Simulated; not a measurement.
Results of a calculation; reference values are marked as such.
Problem. Ionisation of neutral lawrencium, [Rn] 5f14 7s2 7p1, to [Rn] 5f14 7s2 as the strength of local exchange is varied. Code: a radial shooting solver on a logarithmic mesh with Libxc functionals. Model: Dirac Kohn-Sham, Slater X-alpha exchange (alpha = 2/3 is LDA exchange), no correlation, spin-unpolarised, spherical densities, finite nucleus; open shells fill j = l - 1/2 first; Fermi nuclear charge, rms radius 5.95 fm (estimated from 0.836 A^(1/3) + 0.57 fm).

alpha  E(Lr) (hartree)  exchange (hartree)  IE (eV)  -e of the level emptied (eV)  <r> of it (bohr)
0.557      -37604.3718           -470.5908    3.540                 1.332 (7p1/2)             4.944
0.667      -37697.4301           -565.0162    4.036                 1.738 (7p1/2)             4.662
0.804      -37813.6732           -683.3019    4.700                 2.303 (7p1/2)             4.374
0.96       -37946.5004           -818.9127    5.515                 3.021 (7p1/2)             4.107
0.97       -37955.0318           -827.6391    5.569                 3.070 (7p1/2)             4.091
x          -37677.1055           -544.3726    3.925                 1.646 (7p1/2)             4.719

Which alpha was used in the last row?

Solution. alpha = 0.643. NIST Atomic Spectra Database: 4.96 +/- 0.05 eV (measured). The Delta-SCF value meets it near alpha = 0.85. Spin polarisation and multiplet splitting are left out, so open shells lie too high by an amount that depends on their filling.

Beside tabulated values, note that spin-unpolarised runs miss the spin-polarisation part of the exchange energy of open shells.

Run times: 12 timed runs behind this took 0.23 to 0.29 s of wall time each (median 0.27 s), on one thread (processor not recorded).
